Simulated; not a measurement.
`C=C[SiH2][SiH3]` + H–F → `F[SiH2][SiH3]` + `C=C`  (ligand exchange at the Si–C bond)

Isolated molecules relaxed with PBE0-D4/def2-TZVP; ΔE leaves out vibrations. CBS: MP2 limit from def2 TZ/QZ plus the TZ coupled-cluster correction, frozen cores. This one scheme is used for every species. DFT in def2-TZVPP. HSE06 is defined as in plane-wave codes. Each species was taken in one conformer, which may not be the lowest.

Is it downhill or uphill in electronic energy at CCSD(T)/CBS, and by how much? (Estimate.)

The calculation gave: Downhill: ΔE = -28.1 kcal/mol.

What do these levels give: HSE06-D4, PBE, r2SCANh, LC-ωPBE, CCSD(T)/def2-SVP, HF/def2-TZVPP? (Estimate.)

Computed: HSE06-D4 -26.2, PBE -27.3, r2SCANh -29.3, LC-ωPBE -29.1, CCSD(T)/def2-SVP -27.2, HF/def2-TZVPP -35.2 kcal/mol.

What do rigid-rotor, harmonic-oscillator terms from PBE0-D4/def2-TZVP frequencies (298.15 K, 1 bar) make of the CCSD(T)/CBS value? (Best estimate.)

The calculation gave: ΔZPE = +1.3 kcal/mol, ΔH = -27.5 kcal/mol, ΔS = 7 J/(mol·K), ΔG = -28.0 kcal/mol.

Largest T1 diagnostic among the species: 0.013.

In def2-TZVPP, CCSD(T) changes the Hartree–Fock value by +7.1 kcal/mol (the triples alone add +1.1 kcal/mol) and MP2 changes it by +7.8 kcal/mol. At CCSD(T), def2-SVP lies +0.8 kcal/mol from the extrapolated value and def2-TZVPP +0.1 kcal/mol. The D4 term adds +2.4 kcal/mol with B3LYP and +1.4 kcal/mol with PBE0; it sums over pairs of atoms, weighted by their polarisabilities, and B3LYP, whose exchange is more repulsive, gets the larger term.

B3LYP here is the variant with VWN-RPA as its local correlation; programs differ in this.

Wall-clock times of runs on species here (2 to 12 atoms): LC-wPBE/def2-TZVPP single point, 0.65 s on 2 threads; PBE0-D4/def2-TZVPP single point (4 runs), 0.15 to 2.2 s each on 2 to 4 threads; PBE0-D4/def2-TZVP relaxation (4 runs), 0.76 to 15 s each on 2 to 4 threads; PBE0-D4/def2-TZVP vibrational analysis (4 runs), 1.2 s to 1.8 min each on 2 to 4 threads. The processor was AMD EPYC 7R13 (where recorded). Some hosts were shared, so the times are rough. The program was a development build.
